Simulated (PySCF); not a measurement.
## Finite-field polarisability of Rh⁺ (rhodium, charge +1)

[Kr] 4d8, high-spin 3F determinant. Calculation: PySCF 2.14, in aug-cc-pwCVDZ-PP with ECP28MDF (6s6p5d3f, 70 functions); scalar relativity through the core potential. Frozen: 4s2 4p6. Energy changes in a uniform field (μhartree):

| axis | F (au) | HF | MP2 | CCSD | CCSD(T) |
| --- | --- | --- | --- | --- | --- |
| x | 0.0043 | -98.419 | -106.092 | -104.975 | -107.204 |
| x | 0.0086 | -393.775 | -424.499 | -420.027 | -428.957 |
| y | 0.0043 | -98.419 | -106.092 | -104.975 | -107.204 |
| y | 0.0086 | -393.775 | -424.499 | -420.027 | -428.957 |
| z | 0.0043 | -98.419 | -106.092 | -104.975 | -107.204 |
| z | 0.0086 | -393.775 | -424.499 | -420.027 | -428.957 |

Task: Derive α along x at CCSD(T) from the two fields.

Result: With ΔE = −αF²/2 − γF⁴/24, α = −(16 ΔE(F) − ΔE(2F))/(6F²) = 11.59 bohr³.

Task: And the mean polarisability at each level?

Result: HF 10.64, MP2 11.47, CCSD 11.35, CCSD(T) 11.59 bohr³.

A double-zeta set is small for polarisabilities.
